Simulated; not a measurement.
Program: an electronic-structure code.

The input (input.yaml):

```yaml
crystal:
  periodic: [false, false, false]
  atoms:
    - { symbol: "N", position_ang: [-2.627853, 0.933118, -0.092274] }
    - { symbol: Al, position_ang: [-0.919989, 0.476926, -0.224457] }
    - { symbol: Si, position_ang: [0.986315, -1.322103, 1.091479] }
    - { symbol: B, position_ang: [0.958703, -0.085291, -0.290572] }
    - { symbol: Zn, position_ang: [2.434923, 0.574134, -1.491358] }
    - { symbol: H, position_ang: [-3.395328, 0.488959, -0.591937] }
    - { symbol: H, position_ang: [-2.991237, 1.66694, 0.511704] }
    - { symbol: H, position_ang: [-0.182208, -1.717033, 1.946037] }
    - { symbol: H, position_ang: [2.164225, -2.111964, 1.572844] }
    - { symbol: H, position_ang: [3.572438, 1.096305, -2.431466] }
basis:
  gaussian: { orbitals: def2-SVP }
hamiltonian:
  xc: b3lyp
neb:
  order_check: false
  images: 7
  f_tol: 0.05
  max_iterations: 8
  initial_path: linear
  final_atoms:
    - { symbol: "N", position_ang: [-1.97825572, 0.7501902, -0.25006427] }
    - { symbol: Al, position_ang: [-0.61950126, -0.26603105, 0.26828443] }
    - { symbol: Si, position_ang: [0.68600432, -1.39586889, 2.07391703] }
    - { symbol: B, position_ang: [1.2177802, -1.04181626, 0.23190333] }
    - { symbol: Zn, position_ang: [1.70906549, 0.45783911, -1.11039588] }
    - { symbol: H, position_ang: [-2.25070152, 0.9308031, -1.21172236] }
    - { symbol: H, position_ang: [-2.63821002, 1.18901593, 0.3863098] }
    - { symbol: H, position_ang: [-0.59343769, -0.2983824, 2.01787232] }
    - { symbol: H, position_ang: [2.05899142, -1.74346491, -0.28989148] }
    - { symbol: H, position_ang: [2.40825378, 1.41770618, -2.11621291] }
  optimiser: bfgs
```

Launched with:

```bash
$ dft run input.yaml --threads 2 --pin off --max-ram 3072MiB --backend cpu --events-out ev --progress --plain --runs-dir out
```

Question: Does this input run?

Answer: The program refused the input.

```
Error: YAML parse error: error: line 35 column 14: unknown variant `bfgs`, expected one of quadratic_models, fire, lbfgs
  --> <input>:35:14
   |
33 |     - { symbol: H, position_ang: [2.05899142, -1.74346491, -0.28989148] }
34 |     - { symbol: H, position_ang: [2.40825378, 1.41770618, -2.11621291] }
35 |   optimiser: bfgs
   |              ^ unknown variant `bfgs`, expected one of quadratic_models, fire, lbfgs
```

The B3LYP/def2-SVP path search behind this (10 atoms in its input) lasted 0.02 s of wall time on 2 threads of Intel Xeon Platinum 8488C (Sapphire Rapids). The host was shared, and the program was a development build.
